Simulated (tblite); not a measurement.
A geometry optimisation, step by step.

Species: C4H16GeSi2.
SMILES with atom numbers: `[CH3:1][CH2:2][CH2:3][Si@@H:4]([CH3:5])[SiH2:6][GeH3:7]` (hydrogens: H8, H9, H10 on C1; H11, H12 on C2; H13, H14 on C3; H15 on Si4; H16, H17, H18 on C5; H19, H20 on Si6; H21, H22, H23 on Ge7)

Computed with GFN2-xTB (tblite), gas phase: L-BFGS steps from a force-field or distance-geometry start until the largest atomic force falls under 0.01 eV/Å. 5 of its 126 geometries are shown.

Step 0: E = -600.4710 eV, largest atomic force 1.278 eV/Å
```
atom  x, y, z in Å  |  force x, y, z in eV/Å
C1     -2.898    1.073    0.829   -0.768   0.583   0.305
C2     -1.788    0.050    0.791    0.280  -0.423   0.501
C3     -1.097    0.005   -0.568   -0.850   0.432  -0.438
Si4     0.258   -1.268   -0.628   -0.447  -1.044   0.409
C5      0.998   -1.316   -2.325    0.386  -0.114  -1.213
Si6     1.854   -0.748    0.842    0.718   0.067   0.878
Ge7     2.523    1.436    0.455    0.092  -0.066   0.343
H8     -2.499    2.095    0.624   -0.386  -0.767   0.110
H9     -3.677    0.821    0.076    0.497   0.301   0.479
H10    -3.383    1.082    1.839    0.362   0.072  -0.867
H11    -2.209   -0.957    1.036    0.365   0.670  -0.176
H12    -1.042    0.306    1.584   -0.414  -0.256  -0.525
H13    -0.669    1.002   -0.795   -0.369  -0.358   0.012
H14    -1.847   -0.247   -1.358    0.362   0.452   0.529
H15    -0.295   -2.591   -0.293   -0.168  -0.098  -0.114
H16     1.412   -0.314   -2.564   -0.166  -0.771  -0.114
H17     0.214   -1.575   -3.065    0.747   0.191   0.230
H18     1.808   -2.076   -2.367   -0.587   0.663  -0.194
H19     3.002   -1.652    0.680    0.005   0.042   0.179
H20     1.335   -0.860    2.218    0.223  -0.048  -0.041
H21     1.302    2.379    0.654    0.746  -0.091  -0.183
H22     3.045    1.557   -0.994   -0.118   0.347   0.564
H23     3.651    1.825    1.469   -0.511   0.214  -0.671
```

Step 31: E = -600.9503 eV, largest atomic force 0.028 eV/Å
```
atom  x, y, z in Å  |  force x, y, z in eV/Å
C1     -2.922    1.094    0.838   -0.005   0.003   0.002
C2     -1.811    0.051    0.800    0.002   0.004  -0.005
C3     -1.139   -0.027   -0.567    0.003  -0.004  -0.011
Si4     0.228   -1.358   -0.634    0.009  -0.025  -0.009
C5      0.987   -1.350   -2.381    0.000   0.001  -0.007
Si6     1.881   -0.803    0.908    0.003   0.001   0.006
Ge7     2.549    1.411    0.526    0.002   0.012  -0.001
H8     -2.523    2.083    0.622    0.004  -0.005  -0.008
H9     -3.687    0.863    0.100    0.001   0.005  -0.004
H10    -3.390    1.120    1.819   -0.001   0.007   0.005
H11    -2.228   -0.927    1.053    0.006   0.009   0.006
H12    -1.062    0.297    1.558    0.000  -0.013   0.002
H13    -0.709    0.950   -0.804   -0.010   0.010   0.002
H14    -1.901   -0.219   -1.325   -0.013  -0.002  -0.001
H15    -0.414   -2.672   -0.430    0.007  -0.009   0.017
H16     1.410   -0.376   -2.617    0.001  -0.004  -0.007
H17     0.254   -1.584   -3.148    0.000   0.007  -0.002
H18     1.786   -2.081   -2.460   -0.009   0.000   0.001
H19     3.080   -1.647    0.814   -0.004   0.001   0.003
H20     1.459   -0.903    2.312    0.003  -0.008  -0.003
H21     1.455    2.434    0.652   -0.007   0.008   0.007
H22     3.051    1.667   -0.869    0.001   0.006  -0.004
H23     3.640    2.005    1.371    0.007  -0.003   0.012
```

Step 62: E = -600.9540 eV, largest atomic force 0.021 eV/Å
```
atom  x, y, z in Å  |  force x, y, z in eV/Å
C1     -2.893    1.115    0.823    0.002   0.001   0.000
C2     -1.810    0.042    0.790    0.005   0.000  -0.004
C3     -1.159   -0.071   -0.584   -0.001   0.000  -0.002
Si4     0.237   -1.375   -0.639   -0.003   0.008   0.019
C5      0.959   -1.371   -2.401   -0.002  -0.001  -0.006
Si6     1.888   -0.779    0.893    0.001  -0.005   0.001
Ge7     2.547    1.448    0.573   -0.007  -0.009   0.001
H8     -2.471    2.087    0.576    0.003   0.001  -0.001
H9     -3.676    0.889    0.102    0.002  -0.001   0.003
H10    -3.344    1.178    1.812   -0.002  -0.002  -0.002
H11    -2.247   -0.922    1.063    0.004   0.006   0.007
H12    -1.046    0.280    1.536   -0.002   0.002  -0.002
H13    -0.751    0.906   -0.859   -0.003  -0.004   0.002
H14    -1.930   -0.301   -1.321    0.005   0.002   0.000
H15    -0.364   -2.702   -0.394   -0.002   0.003  -0.003
H16     1.420   -0.413   -2.631    0.007   0.002  -0.004
H17     0.197   -1.555   -3.152   -0.004  -0.006  -0.013
H18     1.720   -2.136   -2.513    0.005  -0.004   0.003
H19     3.099   -1.606    0.793    0.000  -0.001  -0.003
H20     1.464   -0.912    2.295    0.002  -0.002  -0.002
H21     1.463    2.474    0.751   -0.009   0.003   0.004
H22     3.043    1.758   -0.813   -0.003   0.003  -0.004
H23     3.650    1.993    1.436    0.001   0.002   0.004
```

Step 94: E = -600.9599 eV, largest atomic force 0.024 eV/Å
```
atom  x, y, z in Å  |  force x, y, z in eV/Å
C1     -2.803    1.183    0.806   -0.003  -0.003  -0.001
C2     -1.704    0.126    0.773   -0.013   0.008   0.011
C3     -1.146   -0.082   -0.630    0.002  -0.001   0.010
Si4     0.233   -1.403   -0.676    0.009  -0.007  -0.001
C5      0.944   -1.495   -2.440   -0.009   0.002   0.006
Si6     1.904   -0.800    0.830   -0.004  -0.020  -0.003
Ge7     2.385    1.491    0.714    0.008   0.008  -0.006
H8     -2.410    2.153    0.505    0.007  -0.009  -0.004
H9     -3.610    0.916    0.126    0.001  -0.008  -0.003
H10    -3.217    1.275    1.807    0.011   0.017   0.005
H11    -2.103   -0.819    1.149    0.001  -0.007  -0.003
H12    -0.895    0.431    1.444   -0.002  -0.003   0.008
H13    -0.757    0.871   -0.997    0.006   0.011  -0.009
H14    -1.966   -0.359   -1.296   -0.002   0.005  -0.023
H15    -0.390   -2.710   -0.380   -0.004   0.002   0.006
H16     1.474   -0.583   -2.700    0.004   0.007  -0.004
H17     0.172   -1.649   -3.188   -0.013  -0.004   0.002
H18     1.647   -2.318   -2.523    0.012   0.003  -0.008
H19     3.166   -1.519    0.602    0.004   0.003   0.005
H20     1.547   -1.100    2.223    0.012   0.004   0.007
H21     1.248    2.409    1.069   -0.010   0.008   0.001
H22     2.774    1.990   -0.652   -0.012  -0.010   0.007
H23     3.501    2.018    1.573   -0.005  -0.005   0.000
```

Step 125: E = -600.9630 eV, largest atomic force 0.008 eV/Å
```
atom  x, y, z in Å  |  force x, y, z in eV/Å
C1     -2.769    1.206    0.788    0.001   0.003  -0.002
C2     -1.684    0.136    0.767    0.002   0.000   0.000
C3     -1.113   -0.075   -0.631   -0.001  -0.004  -0.002
Si4     0.242   -1.421   -0.672   -0.002  -0.006   0.005
C5      0.928   -1.519   -2.447    0.000   0.000   0.001
Si6     1.919   -0.820    0.826    0.001   0.005  -0.004
Ge7     2.316    1.490    0.751   -0.001  -0.003   0.002
H8     -2.374    2.151    0.421    0.003   0.006   0.001
H9     -3.604    0.914    0.154    0.002   0.002  -0.006
H10    -3.142    1.360    1.798    0.001  -0.007   0.002
H11    -2.095   -0.806    1.139   -0.005   0.002   0.000
H12    -0.877    0.432    1.445    0.000  -0.002   0.008
H13    -0.698    0.872   -0.985   -0.006  -0.001   0.002
H14    -1.929   -0.328   -1.311   -0.003   0.003  -0.004
H15    -0.396   -2.718   -0.366   -0.003   0.003   0.000
H16     1.434   -0.598   -2.725   -0.003   0.004   0.000
H17     0.143   -1.694   -3.176    0.004  -0.004  -0.003
H18     1.648   -2.326   -2.538    0.000  -0.002  -0.002
H19     3.199   -1.491    0.557    0.005   0.003   0.006
H20     1.601   -1.162    2.220    0.006   0.001  -0.004
H21     1.160    2.365    1.149    0.002  -0.001   0.004
H22     2.650    2.022   -0.617    0.000  -0.002   0.000
H23     3.437    2.038    1.589   -0.003   0.000  -0.003
```

**Question.** Summarise the path.

**Answer.** The energy falls by 11.35 kcal/mol from step 0 to step 125; nine tenths of that is first reached at step 9. It falls at every step. The largest force goes from 1.278 to 0.008 eV/Å. Among the bonds Si4–Si6 changes most, from 2.231 to 2.328 Å; the atoms move by 0.302 Å rms after alignment.

**Question.** Follow the three bonds and two angles with the largest change from start to end.

**Answer.** 
| step | E above end (kcal/mol) | largest force (eV/Å) | Si4–Si6 (Å) | Ge7–H23 (Å) | Si4–C5 (Å) | Si6–Ge7–H23 (°) | H22–Ge7–H23 (°) |
| --- | --- | --- | --- | --- | --- | --- | --- |
| 0 | 11.35 | 1.278 | 2.231 | 1.566 | 1.851 | 109.6 | 110.2 |
| 5 | 2.61 | 0.431 | 2.301 | 1.477 | 1.893 | 112.8 | 106.5 |
| 11 | 0.65 | 0.177 | 2.323 | 1.504 | 1.904 | 118.4 | 101.9 |
| 16 | 0.37 | 0.059 | 2.326 | 1.502 | 1.905 | 118.8 | 102.3 |
| 22 | 0.32 | 0.038 | 2.330 | 1.503 | 1.906 | 119.0 | 102.5 |
| 27 | 0.30 | 0.024 | 2.329 | 1.503 | 1.905 | 119.2 | 102.3 |
| 33 | 0.29 | 0.043 | 2.328 | 1.503 | 1.905 | 119.2 | 102.3 |
| 38 | 0.26 | 0.031 | 2.330 | 1.503 | 1.906 | 118.8 | 102.4 |
| 43 | 0.24 | 0.028 | 2.329 | 1.503 | 1.906 | 118.8 | 102.3 |
| 49 | 0.23 | 0.027 | 2.328 | 1.503 | 1.907 | 118.6 | 102.2 |
| 54 | 0.22 | 0.020 | 2.329 | 1.503 | 1.905 | 118.3 | 102.3 |
| 60 | 0.21 | 0.011 | 2.329 | 1.503 | 1.905 | 118.2 | 102.3 |
| 65 | 0.21 | 0.012 | 2.329 | 1.503 | 1.905 | 118.1 | 102.2 |
| 71 | 0.20 | 0.027 | 2.331 | 1.502 | 1.904 | 117.7 | 102.3 |
| 76 | 0.17 | 0.028 | 2.329 | 1.503 | 1.906 | 117.2 | 102.5 |
| 82 | 0.14 | 0.039 | 2.328 | 1.502 | 1.905 | 117.2 | 102.5 |
| 87 | 0.10 | 0.048 | 2.328 | 1.504 | 1.907 | 117.9 | 102.2 |
| 92 | 0.08 | 0.025 | 2.329 | 1.503 | 1.905 | 117.8 | 102.2 |
| 98 | 0.06 | 0.031 | 2.328 | 1.503 | 1.904 | 117.9 | 102.3 |
| 103 | 0.04 | 0.033 | 2.330 | 1.504 | 1.905 | 117.9 | 102.3 |
| 109 | 0.02 | 0.017 | 2.329 | 1.502 | 1.905 | 117.7 | 102.3 |
| 114 | 0.01 | 0.012 | 2.329 | 1.504 | 1.905 | 117.6 | 102.3 |
| 120 | 0.01 | 0.016 | 2.328 | 1.503 | 1.905 | 117.7 | 102.3 |
| 125 | 0.00 | 0.008 | 2.328 | 1.503 | 1.905 | 117.9 | 102.3 |

What follows is the cost of the whole relaxation. Time: 1.3 s of wall time. Hardware: an Arm Neoverse V1 with one thread, on a shared host.
